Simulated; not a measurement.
The gradient vanishes at this geometry of CH4F2Si2 (point group Cs).

```xyz
9

Si    -1.6658    -0.1363     0.0951
F      1.7494     0.0362     1.6925
F      3.1337     0.2446     0.0184
C      1.8472     0.1234     0.3594
Si     0.4806     0.0826    -0.7477
H     -1.8244    -1.4163     0.8494
H     -2.0150     1.0058     0.9930
H     -2.5821    -0.1383    -1.0863
H      0.8767     0.1986    -2.1738
```
Charge 0, spin multiplicity 1.

**Question.** Is this stationary point a minimum or a saddle point for PBE/def2-TZVP, restricted? Give the evidence from the Hessian.

**Answer.** Saddle of order 2, 108i, 51i cm⁻¹. Harmonic wavenumbers (cm⁻¹): 108i, 51i, 85, 244, 277, 391 (the lowest ones). The lowest imaginary mode moves mainly H9, H6, H7, H8. Stepping along it and relaxing lowers the energy by 4.40 kJ/mol: the bonds are kept (that point against this one: sorted bond angles differing by up to 9°; F–C–Si–Si torsions 34/160° against 0/180°), and the point group is then C1 (minimum). Another start of this set ends 412.9 kJ/mol lower than the final point (F[SiH](F)C=[SiH2]; C1).
